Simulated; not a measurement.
Values are calculated unless marked as measured or tabulated.
Q: Cm51+, 45 electrons, occupied as [Kr] 4d9 (the NIST ground configuration). Code: a radial shooting solver on a logarithmic mesh with Libxc functionals. Model: non-relativistic Kohn-Sham, LDA (Slater exchange, Perdew-Wang correlation), spin-unpolarised, spherical densities, point nucleus; relativity is left out, which matters for an element this heavy. Some entries of the table are withheld. Estimate them.

orbital  occ.  eigenvalue (hartree)  r(max) (bohr)  <r^2> (bohr^2)
1s          2             -4122.792            (1)       0.0003315
2s          2             -797.3865        0.05654        0.005071
2p          6             -775.6278            (2)             (3)
3s          2             -269.8711         0.1516         0.02965
3p          6             -259.4385         0.1419         0.02694
3d         10             -240.0672         0.1103         0.02025
4s          2             -124.8755         0.3144          0.1140
4p          6             -120.0292         0.3090          0.1115
4d          9             -111.2760         0.2919          0.1037
5s          0             -71.79003         0.5576          0.3266
5p          0             -69.39902         0.5583          0.3286

A: 
(1) 1s r(max) (bohr): 0.01046
(2) 2p r(max) (bohr): 0.04372
(3) 2p <r^2> (bohr^2): 0.003718

Time and hardware: the run behind this needed 0.08 s (wall time) on one thread (processor not recorded).
